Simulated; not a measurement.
Species: H4B2Si, SMILES `B=[SiH]B` (charge 0, multiplicity 1).

Q: Give a relaxed geometry from B3LYP-D3(BJ)/def2-TZVP.

A: This is not unique; one that fits is the end point of this relaxation (other conformers can exist; outside a Z-matrix the atoms follow the SMILES, hydrogens last).
Cartesian coordinates (Å) in one orientation:
```xyz
7

B      1.718    -0.035     0.330
Si     0.129     0.826    -0.004
B     -1.256    -0.504    -0.223
H      2.656    -0.716     0.534
H      0.082     2.299    -0.065
H     -2.390    -0.223    -0.450
H     -0.938    -1.647    -0.122
```
